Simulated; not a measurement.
Values are calculated unless marked as measured or tabulated.
Excited configurations of Ac+: one electron is placed in a higher orbital outside [Rn] 7s1. The ground configuration is [Rn] 7s2. Code: a radial shooting solver on a logarithmic mesh with Libxc functionals. Model: Dirac Kohn-Sham, BLYP, spin-unpolarised, spherical densities, finite nucleus; open shells are shared between the two j in proportion to 2j + 1; Fermi nuclear charge, rms radius 5.6697 fm. Excitation = E - E(ground); binding = E(ion) - E, where the ion is the core of charge +2; n* = 2/sqrt(2 binding) in atomic units, and the quantum defect is n - n*. Eigenvalue and <r> are those of j = l + 1/2.

| outer orbital | excitation (eV) | binding (eV) | n* | quantum defect | <r> (bohr) |
|---|---|---|---|---|---|
| 5f | 3.785 | 8.073 | 2.596 | 2.404 | 2.427 |
| 6d | 1.203 | 10.656 | 2.260 | 3.740 | 3.283 |
| 6f | 8.347 | 3.511 | 3.937 | 2.063 | 8.472 |
| 7p | 3.696 | 8.162 | 2.582 | 4.418 | 5.195 |
| 7d | 7.321 | 4.537 | 3.463 | 3.537 | 7.869 |
| 7f | 9.408 | 2.450 | 4.713 | 2.287 | 14.33 |

The Delta-SCF ionisation energy is 11.858 eV (NIST Atomic Spectra Database: 11.75 eV, semi-empirical). Self-interaction in the functional shifts the binding energies and quantum defects, so they are the method's values and not measured ones. Spin polarisation and multiplet splitting are left out, so open shells lie too high by an amount that depends on their filling.

Beside tabulated values, note that spin-unpolarised runs miss the spin-polarisation part of the exchange energy of open shells.

Cost: 8 timed runs behind this took 0.17 to 0.63 s of wall time each (median 0.19 s), on one thread (processor not recorded).
